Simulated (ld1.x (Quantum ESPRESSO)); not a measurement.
# Pseudopotential generation for polonium: RRKJ, BP86, scalar-relativistic.

```
Element                 : polonium (Po)
Generator               : ld1.x (Quantum ESPRESSO) 7.5
Type                    : norm-conserving RRKJ (Kleinman–Bylander form)
Functional              : BP86
Relativity              : scalar-relativistic
Frozen core             : [Xe] 4f14 5d10
Valence charge          : 6
Reference configuration : 6s2 6p4
Partial waves           : 6s (bound): rc 1.40 bohr; 6p (bound): rc 1.75 bohr; 6d channel at 0.5 Ry: rc 1.75 bohr
Local potential         : the d channel
Core correction         : none
rho0                    : 0.001
```

All-electron outer shells of the reference configuration (BP86, scalar-relativistic, ld1.x):

| shell | level (eV) | outermost node (bohr) | outermost maximum (bohr) |
| --- | --- | --- | --- |
| 5p | -106.30 | 0.47 | 0.83 |
| 5d | -33.32 | 0.50 | 0.99 |
| 6s | -17.06 | 0.96 | 1.79 |
| 6p | -5.76 | 1.11 | 2.30 |

Does the generator finish with these settings?

No. ld1.x (Quantum ESPRESSO) 7.5 stopped with "compute_chi: n is too large": the Bessel-function wave could not be built (negative determinant in compute_phi), and the routine for χ then failed on it.

Time and hardware: the calculation behind this lasted 0.14 s of wall time on one thread (processor not recorded).
